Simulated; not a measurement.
All-electron atom: Fl in [Rn] 5f14 6d10 7s2 7p2 (a chosen configuration; the ground configuration is not known).

Calculated with a radial shooting solver on a logarithmic mesh with Libxc functionals: Dirac Kohn-Sham, PBEsol, spin-unpolarised, spherical densities, finite nucleus; open shells are shared between the two j in proportion to 2j + 1; Fermi nuclear charge, rms radius 6.1 fm (estimated from 0.836 A^(1/3) + 0.57 fm).

Energy parts (Ry):
part                        energy
total                  -99469.6155
kinetic                144972.0442
electron-nucleus      -278231.9992
Hartree                 35226.7457
exchange-correlation    -1436.4062

Orbitals (lengths in bohr, moments of r in powers of bohr; <r^-3> diverges for s and p1/2; r(90%) holds 90 % of the orbital's charge):
orbital      occ.  eigenvalue (Ry)  <r^-3>  r(90%)       <r^4>  small-component weight
1s1/2           2        -14762.83       -  0.0182   5.572e-08                2.15e-01
2s1/2           2        -3026.076       -  0.0631   6.580e-06                5.35e-02
2p1/2           2        -2956.409       -  0.0529   3.362e-06                5.44e-02
2p3/2           4        -2073.926   79430  0.0713  0.00001081                4.03e-02
3s1/2           2        -814.1455       -   0.154   0.0002386                1.88e-02
3p1/2           2        -778.3454       -   0.146   0.0001902                1.90e-02
3p3/2           4        -564.3562   21780   0.180   0.0004404                1.48e-02
3d3/2           4        -506.5703    3953   0.159   0.0002636                1.47e-02
3d5/2           6        -470.8679    2586   0.167   0.0003247                1.38e-02
4s1/2           2        -234.5878       -   0.319    0.004473                7.37e-03
4p1/2           2        -216.6787       -   0.316    0.004265                7.32e-03
4p3/2           4        -155.3591    6440   0.377    0.008748                5.71e-03
4d3/2           4        -127.1499    1148   0.373    0.008222                5.47e-03
4d5/2           6        -117.4478   722.3   0.389    0.009736                5.15e-03
4f5/2           6        -80.46865   197.7   0.370    0.007844                4.80e-03
4f7/2           8        -77.59723   178.3   0.377    0.008483                4.66e-03
5s1/2           2        -61.96640       -   0.616     0.06393                2.82e-03
5p1/2           2        -53.82302       -   0.629     0.06897                2.72e-03
5p3/2           4        -36.01887    1863   0.750      0.1399                2.06e-03
5d3/2           4        -24.07178   301.9   0.804      0.1819                1.82e-03
5d5/2           6        -21.58426   185.8   0.840      0.2172                1.69e-03
5f5/2           6         -7.41434   38.59   1.000      0.4353                1.26e-03
5f7/2           8         -6.87229   34.19    1.02      0.4800                1.21e-03
6s1/2           2        -11.80391       -    1.24       1.067                8.64e-04
6p1/2           2         -8.78340       -    1.33       1.388                7.69e-04
6p3/2           4         -4.91537   377.9    1.66       3.363                5.10e-04
6d3/2           4         -1.43580   40.39    2.21       10.62                3.11e-04
6d5/2           6         -1.11771   22.98    2.40       14.81                2.68e-04
7s1/2           2         -1.12256       -    3.16       43.61                1.43e-04
7p1/2    0.666667         -0.48988       -    4.05       118.0                8.98e-05
7p3/2     1.33333         -0.18542   22.79    6.11       611.8                3.77e-05

The highest occupied level is 7p3/2 at -2.523 eV. The density falls to 0.001 e/bohr^3 at r = 4.79 bohr. Summed over all electrons, <r^2> = 94.34 bohr^2, which gives a Langevin (diamagnetic) susceptibility term of -74.7 x 10^-6 cm^3/mol.

The run behind this needed 0.29 s of wall time on one thread (processor not recorded).
